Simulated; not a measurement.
The gradient vanishes at this geometry of NH5.

```xyz
6

N      0.0000     0.0000    -0.0457
H      0.0000     0.0000     0.9764
H      1.1933     0.0000    -0.2327
H      0.0000     1.1933    -0.2327
H     -1.1933     0.0000    -0.2327
H      0.0000    -1.1933    -0.2327
```
Charge 0, spin multiplicity 1.

Problem. Is this stationary point a minimum or a saddle point for B3LYP (VWN5)-D3(BJ)/def2-TZVP, restricted? Give the evidence from the Hessian.

Solution. Saddle of order 3, 2574i, 1012i, 1012i cm⁻¹. Modes (cm⁻¹): 2574i, 1012i, 1012i, 959, 1376, 1376, 1399, 1825, 1826, 2170, 2270, 3465. The lowest imaginary mode moves mainly H4, H3, H6, H5. Stepping along it and relaxing lowers the energy by 247.2 kJ/mol: it ends as a closed-shell trigonal bipyramid, a planar NH3 with two distant axial H (N1···H4 1.6 Å), and the point group is then D3h (first-order saddle, 1242i cm⁻¹). Further pushes lead 436.7 kJ/mol lower still, to a minimum of the loosely bound pieces (complex of H3N + H2 (closest contact N···H 2.6 Å), N.[H][H]; C3v). The finite-difference Hessian keeps the D3 coordination weights fixed. At the end point: Distances between the pieces and their soft modes are only loosely converged.
